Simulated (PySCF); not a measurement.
Dipole response of Ra⁺ (radium, charge +1)

[Rn] 6d1, 2D determinant (an excited configuration). Computed with PySCF 2.14 in aug-cc-pwCVTZ-X2C (12s11p9d5f, 125 functions), with scalar relativity by spin-free X2C-1e. Coupled (time-dependent) response in atomic units; α is the mean over directions.

```tsv
method	mean α (bohr³)	α xx, yy, zz	C₆ (like pair)	S(−4)
UHF	116.5	157.6, 157.6, 34.18	907.7	41420
```

S(−4) is the Cauchy moment in α(ω) = α(0) + S(−4) ω² + …

Spin-orbit coupling is absent.

α(iu) at UHF:

| u (hartree) | α(iu) (bohr³) |
| --- | --- |
| 0 | 116.5 |
| 0.0500 | 71.11 |
| 0.100 | 45.86 |
| 0.200 | 28.10 |
| 0.300 | 20.57 |
| 0.500 | 13.53 |
| 0.750 | 9.199 |
| 1.00 | 6.691 |
| 1.50 | 4.029 |
| 2.00 | 2.732 |
| 3.00 | 1.539 |
| 5.00 | 0.7052 |

For an ion, C₆ is the dispersion term alone; charge-induced terms of lower order in 1/R come first.

The components differ because the open shell of this determinant is not spherical; for a pure term their mean is the scalar polarisability.

Spin-orbit coupling, absent here, splits the open shell strongly.
